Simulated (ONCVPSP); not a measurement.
# How hard is this Ac (Z = 89) ONCV potential?

```
Element                 : actinium
Generator               : ONCVPSP 4.0.1
Type                    : optimised norm-conserving Vanderbilt (ONCV)
Functional              : PW91
Relativity              : fully relativistic
Frozen core             : [Xe] 4f14 5d10
Valence charge          : 11
Reference configuration : 6s2 6p6 6d1 (charge +2)
Partial waves           : 6s: rc 2.45 bohr, ncon 4, nbas 7, qcut 6 1/bohr, 1 projector; 6p: rc 3.30 bohr, ncon 4, nbas 9, qcut 4.8 1/bohr, 2 projectors, debl 2.8 Ha; 6d: rc 3.10 bohr, ncon 4, nbas 9, qcut 3.6 1/bohr, 2 projectors, debl 3.8 Ha; f scattering state at 0.17 Ha: rc 2.85 bohr, ncon 4, nbas 8, qcut 3.8 1/bohr, 3 projectors, debl 3.5 Ha
Local potential         : polynomial inside 2.35 bohr (lpopt 2, dvloc0 6 Ha)
Core correction         : none
```

Open shells are filled in proportion to 2j + 1.

In the p channel the program set the typed energies aside and used -1.129, 0.050 Ha (j = l + 1/2; the other j can differ). In the f channel the program set the typed energies aside and used -0.436, 3.064, 6.564 Ha (j = l + 1/2; the other j can differ).

For each optimised wave give the share of its norm inside rc, the residual kinetic energy above qcut (Ha) and the cutoffs (Ha) for errors of 10, 1, 0.1 and 0.01 mHa per electron.

```
               wave  norm inside rc  residual KE  10 mHa  1 mHa  0.1 mHa     0.01 mHa
                 6s           0.939      1.3e-07     8.2   10.7     12.8         14.6
           6p j=3/2           0.957      5.7e-09     2.7    3.8      6.3          8.2
p projector 2 j=3/2           0.161      9.3e-08     2.6    4.2      7.7          9.1
           6p j=1/2           0.983      9.7e-10     3.9    5.2      6.4          7.4
p projector 2 j=1/2           0.193      7.1e-08     3.4    4.5      5.5          8.3
           6d j=5/2           0.594      1.8e-06     2.8    3.8      4.7          5.5
d projector 2 j=5/2           0.130      2.5e-03     5.8    9.0     35.1         42.1
           6d j=3/2           0.632      1.1e-06     3.0    4.1      5.0          5.7
d projector 2 j=3/2           0.133      2.1e-03     5.9    7.8     24.8         40.5
f projector 1 j=7/2           0.871      5.0e-02    19.1   32.5     41.5         61.7
f projector 2 j=7/2           0.139      6.8e-01    41.7   51.8     75.4  not reached
f projector 3 j=7/2           0.105      1.4e+00    45.1   53.1     65.1         93.1
f projector 1 j=5/2           0.885      5.4e-02    19.8   32.7     41.8         62.6
f projector 2 j=5/2           0.141      6.7e-01    41.7   51.7     75.2  not reached
f projector 3 j=5/2           0.106      1.4e+00    44.3   53.1     64.9         92.8
```

The occupied waves need 11 Ha and 13 Ha for 1 and 0.1 mHa. The cutoffs count occupied waves only; projector 3 of the f channel, the hardest unoccupied one, needs 53 Ha at the loose tolerance. Note: ghosts flagged at negative energy: f7/2 at -402.8 eV, f5/2 at -415.2 eV; GHOST(+) flagged for f7/2 at 177.9 eV, f5/2 at 179.3 eV. A true bound ghost makes a file unfit for plane-wave use. Its largest configuration-test error is -1431 meV.

The ONCVPSP run behind this took 10 s of wall time on one thread (processor not recorded).
